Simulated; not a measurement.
All-electron atom: S IV in [He] 2s2 2p5 3s2 3p2 (not the ground configuration).

All-electron calculation, Dirac Kohn-Sham, PBEsol, spin-unpolarised, spherical densities, finite nucleus; open shells are shared between the two j in proportion to 2j + 1; Fermi nuclear charge, rms radius 3.2611 fm. Program: a radial shooting solver on a logarithmic mesh with Libxc functionals.

Energy parts (eV):
part                      energy
total                 -10605.003
kinetic                10653.453
electron-nucleus      -24601.289
Hartree                 3960.046
exchange-correlation    -617.213

Orbitals (lengths in bohr, moments of r in powers of bohr; r(max) is where P^2 peaks):
orbital,occ.,eigenvalue (eV),<r>,<r^4>,r(max),<r^2>
1s1/2,2,-2482.025,0.09692,0.0004125,0.06336,0.01264
2s1/2,2,-275.8561,0.4679,0.1206,0.3834,0.2597
2p1/2,1.66667,-223.8425,0.4250,0.1060,0.3177,0.2243
2p3/2,3.33333,-222.4879,0.4270,0.1078,0.3193,0.2263
3s1/2,2,-56.7690,1.443,8.781,1.275,2.378
3p1/2,0.666667,-44.4129,1.547,12.44,1.342,2.770
3p3/2,1.33333,-44.2552,1.551,12.58,1.347,2.786

The highest occupied level is 3p3/2 at -44.255 eV. The electron density at the nucleus is 2959 e/bohr^3. The density falls to 0.001 e/bohr^3 at r = 3.10 bohr.

Run on one thread of a shared host, so times are rough (Intel(R) Xeon(R) Platinum 8488C): 0.06 s of CPU time, 0.07 s wall, 13 iterations on 2189 mesh points.
